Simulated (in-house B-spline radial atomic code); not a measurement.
Whole-atom quantities along the 14-electron series, configuration [Ne] 3s2 3p2. Computed with a radial B-spline atomic code at the basis-set limit: non-relativistic Hartree-Fock, average of the configuration, point nuclei.

This level leaves out relativity, spin-orbit splitting included, which matters for heavy ions.

```json
{"ion": "Pt64+", "Z": "78", "E/Z² (Eh)": "-2.0636", "Σ<r²> (bohr²)": "0.20423", "n(0)/Z³ (bohr⁻³)": "0.71857", "Lamb diamagnetic shielding (ppm)": "5926.9", "repulsion over attraction": "0.035875"}
{"ion": "Au65+", "Z": "79", "E/Z² (Eh)": "-2.0656", "Σ<r²> (bohr²)": "0.19862", "n(0)/Z³ (bohr⁻³)": "0.71883", "Lamb diamagnetic shielding (ppm)": "6005.79", "repulsion over attraction": "0.035433"}
{"ion": "Hg66+", "Z": "80", "E/Z² (Eh)": "-2.0675", "Σ<r²> (bohr²)": "0.19325", "n(0)/Z³ (bohr⁻³)": "0.71908", "Lamb diamagnetic shielding (ppm)": "6084.69", "repulsion over attraction": "0.035002"}
{"ion": "Tl67+", "Z": "81", "E/Z² (Eh)": "-2.0693", "Σ<r²> (bohr²)": "0.18808", "n(0)/Z³ (bohr⁻³)": "0.71932", "Lamb diamagnetic shielding (ppm)": "6163.58", "repulsion over attraction": "0.034581"}
{"ion": "Pb68+", "Z": "82", "E/Z² (Eh)": "-2.0711", "Σ<r²> (bohr²)": "0.18313", "n(0)/Z³ (bohr⁻³)": "0.71956", "Lamb diamagnetic shielding (ppm)": "6242.47", "repulsion over attraction": "0.034171"}
{"ion": "Bi69+", "Z": "83", "E/Z² (Eh)": "?", "Σ<r²> (bohr²)": "?", "n(0)/Z³ (bohr⁻³)": "?", "Lamb diamagnetic shielding (ppm)": "?", "repulsion over attraction": "?"}
{"ion": "Po70+", "Z": "84", "E/Z² (Eh)": "-2.0746", "Σ<r²> (bohr²)": "0.17378", "n(0)/Z³ (bohr⁻³)": "0.72003", "Lamb diamagnetic shielding (ppm)": "6400.26", "repulsion over attraction": "0.033378"}
{"ion": "At71+", "Z": "85", "E/Z² (Eh)": "-2.0763", "Σ<r²> (bohr²)": "0.16937", "n(0)/Z³ (bohr⁻³)": "0.72025", "Lamb diamagnetic shielding (ppm)": "6479.15", "repulsion over attraction": "0.032995"}
{"ion": "Rn72+", "Z": "86", "E/Z² (Eh)": "?", "Σ<r²> (bohr²)": "?", "n(0)/Z³ (bohr⁻³)": "?", "Lamb diamagnetic shielding (ppm)": "?", "repulsion over attraction": "?"}
{"ion": "Fr73+", "Z": "87", "E/Z² (Eh)": "?", "Σ<r²> (bohr²)": "?", "n(0)/Z³ (bohr⁻³)": "?", "Lamb diamagnetic shielding (ppm)": "?", "repulsion over attraction": "?"}
{"ion": "Ra74+", "Z": "88", "E/Z² (Eh)": "-2.0811", "Σ<r²> (bohr²)": "0.15712", "n(0)/Z³ (bohr⁻³)": "0.72089", "Lamb diamagnetic shielding (ppm)": "6715.82", "repulsion over attraction": "0.031898"}
```

Task: Fill in the row of Bi69+.

Result: E/Z² (Eh): -2.0729; Σ<r²> (bohr²): 0.17836; n(0)/Z³ (bohr⁻³): 0.7198; Lamb diamagnetic shielding (ppm): 6321.36; repulsion over attraction: 0.03377.

Task: Fill in the row of Rn72+.

Result: E/Z² (Eh): -2.0779; Σ<r²> (bohr²): 0.16513; n(0)/Z³ (bohr⁻³): 0.72047; Lamb diamagnetic shielding (ppm): 6558.04; repulsion over attraction: 0.032621.

Task: Fill in the row of Fr73+.

Result: E/Z² (Eh): -2.0795; Σ<r²> (bohr²): 0.16105; n(0)/Z³ (bohr⁻³): 0.72068; Lamb diamagnetic shielding (ppm): 6636.93; repulsion over attraction: 0.032256.

Task: With what power of Z does the column «Σ<r²> (bohr²)» change over this range?

Result: A fit of the logarithm of its size against log Z from Z = 78 to 88 has slope -2.17. Unscreened non-relativistic hydrogenic orbitals would give -2.

Cost: 11 timed runs behind this needed 0.03 to 0.04 s of wall time each (median 0.04 s), on one thread (processor not recorded).
